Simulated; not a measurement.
Reactions of `F[SiH]([SiH3])[CH2][AlH2]`.

Computed with an electronic-structure code on PBE0-D4/def2-TZVP structures; ΔE is electronic, products minus reactants. CCSD(T)/CBS is the MP2 limit (def2-TZVPP, def2-QZVPP) plus CCSD(T) − MP2 in def2-TZVPP, frozen cores. This one scheme is used for every species. For Se outer-core shells are correlated without core-valence functions, which leaves a few kJ/mol of doubt a bond. Scalar relativity is left out up to krypton. One conformer a species, not always the lowest.

```
                                                                                      reaction  HF/CBS(def2) (eV)  CCSD(T)/CBS(def2) (eV)
              `F[SiH]([SiH3])[CH2][AlH2]` + `CCB(O)O` → `CCB(O)O[SiH3]` + `F[SiH2][CH2][AlH2]`              -1.42                   -0.92
         `F[SiH]([SiH3])[CH2][AlH2]` + `C[S][AlH2]` → `CS[SiH](F)[SiH3]` + `[AlH2][CH2][AlH2]`               0.34                    0.49
`F[SiH]([SiH3])[CH2][AlH2]` + `C[NH][AlH][SH]` → `F[SiH2][CH2][AlH2]` + `[SiH3]C[NH][AlH][SH]`              -0.12                    0.13
             `F[SiH]([SiH3])[CH2][AlH2]` + `CC(=N)O` → `C/C(O)=[N]\[AlH2]` + `C[SiH](F)[SiH3]`              -1.05                   -0.73
                     `F[SiH]([SiH3])[CH2][AlH2]` + `OBF` → `F[SiH](F)[SiH3]` + `OB[CH2][AlH2]`              -0.20                    0.03
                        `F[SiH]([SiH3])[CH2][AlH2]` + `SS` → `[SiH3]SS` + `F[SiH2][CH2][AlH2]`              -0.88                   -0.61
           `F[SiH]([SiH3])[CH2][AlH2]` + `N=C(F)Cl` → `N=C(F)[SiH](F)[SiH3]` + `[AlH2][CH2]Cl`               0.16                    0.47
                `F[SiH]([SiH3])[CH2][AlH2]` + `B[Se]C` → `C[Se][BH][AlH2]` + `C[SiH](F)[SiH3]`               0.21                    0.39
`F[SiH]([SiH3])[CH2][AlH2]` + `C=C[Si](O)(O)O` → `C=C[Si](O)(O)O[SiH3]` + `F[SiH2][CH2][AlH2]`              -1.61                   -1.08
                   `F[SiH]([SiH3])[CH2][AlH2]` + `C[Se]C` → `C[Se][AlH2]` + `CC[SiH](F)[SiH3]`              -1.23                   -0.96
```

Largest T1 diagnostic: 0.014, for `C/C(O)=[N]\[AlH2]`.

Wall-clock times of runs on species here (4 to 15 atoms): PBE0-D4/def2-TZVPP single point (27 runs), 0.65 to 22 s each on 2 to 4 threads, plus one NVIDIA H100 GPU for 2 of the runs; MP2/def2-QZVPP single point (23 runs), 6.5 to 47 s each on 2 to 4 threads, plus one NVIDIA H100 GPU for 2 of the runs; PBE0-D4/def2-TZVP relaxation (27 runs), 4.2 s to 3 min each on 2 to 4 threads, plus one NVIDIA H100 GPU for 2 of the runs; PBE0-D4/def2-TZVP vibrational analysis (20 runs), 11 s to 5.3 min each on 2 to 4 threads. They ran on various AMD EPYC, Arm Neoverse and Intel Xeon processors (where recorded). Some hosts and some GPUs were shared, and the program was a development build.
